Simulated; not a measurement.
Reactions of trisilane.

Computed with an electronic-structure code on PBE0-D4/def2-TZVP structures; ΔE is electronic, products minus reactants. CCSD(T)/CBS adds triple-zeta CCSD(T) − MP2 to the extrapolated MP2 energy (def2 sets, frozen cores). This one scheme is used for every species. Functionals use def2-TZVPP. Open shells (•) are unrestricted, without spin–orbit coupling. Elements past krypton have def2 core potentials. For Ge, Sb outer-core shells are correlated without core-valence functions, which leaves a few kJ/mol of doubt a bond. Scalar relativity is left out up to krypton. One conformer a species, not always the lowest.

| reaction | MP2/CBS(def2) (eV) | PBE-D4 (eV) | B2PLYP (eV) |
| --- | --- | --- | --- |
| `[SiH3][SiH2][SiH3]` + `N[SiH3]` → `N[SiH2][SiH2][SiH3]` + SiH₄ | 0.04 | 0.03 | 0.05 |
| `[SiH3][SiH2][SiH3]` + `O=C[SiH2][SiH3]` → `O=C[SiH2][SiH2][SiH3]` + `[SiH3][SiH3]` | -0.04 | -0.02 | -0.02 |
| `[SiH3][SiH2][SiH3]` + `[SbH3]` → `[SiH3][SbH2]` + `[SiH3][SiH3]` | -0.38 | -0.21 | -0.29 |
| `[SiH3][SiH2][SiH3]` + `[OH]`• → `[SiH2][SiH2][SiH3]`• + H₂O | -1.66 | -1.55 | -1.33 |
| `[SiH3][SiH2][SiH3]` + `[OH][GeH2][SiH3]` → `[OH][GeH]([SiH3])[SiH3]` + `[SiH3][SiH3]` | -0.14 | -0.08 | -0.12 |
| `[SiH3][SiH2][SiH3]` + `COB(O)S` → `COB(S)O[SiH3]` + `[SiH3][SiH3]` | -0.87 | -0.56 | -0.87 |
| `[SiH3][SiH2][SiH3]` + `F[C](F)F`• → `[SiH3][SiH][SiH3]`• + `FC(F)F` | -1.05 | -0.94 | -0.94 |
| `[SiH3][SiH2][SiH3]` + `BNC=C` → `BN(C=C)[SiH2][SiH3]` + SiH₄ | -0.32 | 0.00 | -0.17 |
| `[SiH3][SiH2][SiH3]` + `O[SiH2][AlH2]` → `[AlH2][SiH2]O[SiH3]` + `[SiH3][SiH3]` | -1.04 | -0.72 | -1.05 |
| `[SiH3][SiH2][SiH3]` + `O[CH2][ZnH]` → `[SiH3]O[CH2][ZnH]` + `[SiH3][SiH3]` | -0.99 | -0.64 | -0.97 |

Q: Give the CCSD(T)/CBS values in the same order. (An estimate is asked.)

A: the program gave: 0.04, -0.04, -0.30, -1.41, -0.12, -0.81, -1.01, -0.23, -0.99, -0.91 eV.

Largest T1 diagnostic: 0.016, for `O=C[SiH2][SiH3]`.

Wall-clock times of runs on species here (2 to 16 atoms): PBE-D4/def2-TZVPP single point (25 runs), 0.25 to 13 s each on 2 to 4 threads, plus one NVIDIA H100 GPU for 2 of the runs; PBE0-D4/def2-TZVP vibrational analysis (20 runs), 0.8 s to 2.5 min each on 2 to 4 threads, plus one NVIDIA H100 GPU for one of the runs. They ran on various AMD EPYC, Arm Neoverse and Intel Xeon processors (where recorded). Some hosts and some GPUs were shared, so the times are rough. The program was a development build.
